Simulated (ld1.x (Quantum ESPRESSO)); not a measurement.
An all-electron radial function and its pseudo partner (radon (Rn))

Columns: radius, all-electron u(r) and pseudo u(r) of the 6s shell (level -21.88 eV) of radon in the configuration [Xe] 4f14 5d10 6s2 6p6; PBE, scalar-relativistic, PAW scheme, ld1.x (Quantum ESPRESSO) 7.5.

```csv
r (bohr),all-electron,pseudo
0.118,0.2186,-0.0410
0.235,-0.2428,-0.0853
0.353,-0.1730,-0.1367
0.470,0.2337,-0.1966
0.588,0.4515,-0.2669
0.705,0.4024,-0.3457
0.822,0.1894,-0.4317
0.940,-0.0827,-0.5221
1.058,-0.3413,-0.6117
1.175,-0.5504,-0.6944
1.292,-0.7027,-0.7660
1.410,-0.8014,-0.8217
1.528,-0.8534,-0.8569
1.645,-0.8687,-0.8688
1.763,-0.8567,-0.8567
1.880,-0.8255,-0.8255
1.998,-0.7809,-0.7809
2.115,-0.7289,-0.7289
2.232,-0.6728,-0.6728
2.350,-0.6149,-0.6149
2.468,-0.5578,-0.5578
2.585,-0.5032,-0.5032
2.702,-0.4516,-0.4516
2.820,-0.4032,-0.4032
2.938,-0.3585,-0.3585
3.055,-0.3181,-0.3181
```

How many radial nodes do the two functions have?

The all-electron 6s function has n − l − 1 = 5 (the table is too coarse to show those close to the nucleus); the pseudo-wave has 0, since the states of the same l below it are removed with the core.

At about which radius was the pseudo-wave matched?

1.70 bohr, where the columns begin to agree (steps of 0.12 bohr).

Is the pseudo-wave norm-conserving?

No, it belongs to a PAW set: the norm inside the radius is not constrained, and the difference is carried by the augmentation charge.

Timing: the run behind this needed 2.4 s on one thread (processor not recorded).
